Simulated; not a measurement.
Consider the substitution at a C–Sn bond: `C=[C]([AlH2])[SnH3]` + CH₃SH → `C=[C]([AlH2])SC` + `[SnH4]`.

Calculated with an electronic-structure code (gas phase, PBE0-D4/def2-TZVP geometries, no zero-point term in ΔE). CCSD(T)/CBS is the MP2 limit (def2-TZVPP, def2-QZVPP) plus CCSD(T) − MP2 in def2-TZVPP, frozen cores. This one scheme is used for every species. DFT in def2-TZVPP. B3LYP here is the variant with VWN-RPA as its local correlation; programs differ in this. Elements past krypton have def2 core potentials. For Sn outer-core shells are correlated without core-valence functions, which leaves a few kJ/mol of doubt a bond. One conformer a species, not always the lowest.

```json
{"level": "PBE0-D4", "ΔE (kcal/mol)": "0.2", "difference from CCSD(T)/CBS": "-3.8"}
{"level": "r2SCAN", "ΔE (kcal/mol)": "-0.2", "difference from CCSD(T)/CBS": "-4.2"}
{"level": "B3LYP", "ΔE (kcal/mol)": "1.8", "difference from CCSD(T)/CBS": "-2.2"}
{"level": "MP2/def2-TZVPP", "ΔE (kcal/mol)": "3.4", "difference from CCSD(T)/CBS": "-0.6"}
{"level": "CCSD(T)/def2-TZVPP", "ΔE (kcal/mol)": "3.5", "difference from CCSD(T)/CBS": "-0.5"}
{"level": "HF/def2-QZVPP", "ΔE (kcal/mol)": "4.9", "difference from CCSD(T)/CBS": "0.9"}
{"level": "MP2/def2-QZVPP", "ΔE (kcal/mol)": "3.8", "difference from CCSD(T)/CBS": "-0.2"}
{"level": "HF/CBS(def2)", "ΔE (kcal/mol)": "4.9", "difference from CCSD(T)/CBS": "0.9"}
{"level": "MP2/CBS(def2)", "ΔE (kcal/mol)": "3.9", "difference from CCSD(T)/CBS": "-0.1"}
{"level": "CCSD/CBS(def2)", "ΔE (kcal/mol)": "4.6", "difference from CCSD(T)/CBS": "0.6"}
{"level": "CCSD(T)/CBS", "ΔE (kcal/mol)": "4.0", "difference from CCSD(T)/CBS": "0"}
```

Largest T1 diagnostic among the species: 0.013.

The D4 term adds −0.9 kcal/mol with B3LYP and −0.5 kcal/mol with PBE0; it sums over pairs of atoms, weighted by their polarisabilities, and B3LYP, whose exchange is more repulsive, gets the larger term. From PBE to PBE0 (25 % exact exchange), in def2-TZVPP and without D4, ΔE moves by +0.9 kcal/mol. In def2-TZVPP, CCSD(T) changes the Hartree–Fock value by −1.3 kcal/mol (the triples alone add −0.6 kcal/mol) and MP2 changes it by −1.3 kcal/mol.

CCSD(T)/CBS has its own doubt, a few kJ/mol and more with outer-core shells, so smaller differences from it don't rank the levels.

Wall times of runs on species here (5 to 12 atoms): PBE0-D4/def2-TZVPP single point (4 runs), 0.35 to 3.9 s each on 2 to 4 threads; CCSD(T)/def2-QZVPP single point (2 runs), 3.9 to 14 s each on 2 to 4 threads, plus one NVIDIA H100 GPU for one of the runs; PBE0-D4/def2-TZVP relaxation (4 runs), 2.6 to 60 s each on 2 to 4 threads; PBE0-D4/def2-TZVP vibrational analysis (3 runs), 7.5 s to 3.4 min each on 2 to 4 threads; MP2/def2-QZVPP single point (2 runs), 16 to 31 s each on 4 threads; CCSD(T)/def2-TZVPP single point (4 runs), 1.4 s to 2.9 min each on 2 to 4 threads. They ran on various AMD EPYC, Arm Neoverse and Intel Xeon processors (where recorded). Some hosts and some GPUs were shared, so the times are rough. The program was a development build.
